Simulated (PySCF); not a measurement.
The PySCF input:
```python
from pyscf import gto, scf, dft

mol = gto.M(
    atom='''
C    -0.00592064    0.06255727    0.04919876
C     0.05276925    0.74146840    1.29776337
C    -0.04143606   -0.73565075    1.32173897
C     0.71684363    0.01914460   -1.25871358
C    -0.78709602    0.06699964   -1.21998696
H     0.71989492    1.44391333    1.74538562
H    -0.98300469   -1.19090749    1.60534724
H     0.81949464   -1.32985821    1.61492175
H     1.19255360   -0.91053662   -1.53692256
H     1.25302117    0.90112219   -1.57731201
H    -1.33584518   -0.82610055   -1.48128458
H    -1.27707539    0.98525249   -1.51013864
''',
    basis='sto-3g',
    spin=1,
    verbose=4,
)

mf = dft.UKS(mol)
mf.xc = 'r2scan'
mf.kernel()
mf.analyze()
```

Give the <S^2> at the level R2SCAN/STO-3G (PySCF).

0.755

What is the computed number of basis functions (R2SCAN/STO-3G)?

32

Predict the HOMO energy from R2SCAN/STO-3G.

-3.10 eV

Predict the total energy from R2SCAN/STO-3G.

-192.1226 Eh

Estimate the nuclear repulsion energy that R2SCAN/STO-3G returns for this input.

162.1801 Eh

Give the dipole moment at the level R2SCAN/STO-3G.

0.40 D

These values belong to the state on which the SCF converged, which isn't shown to be the lowest.
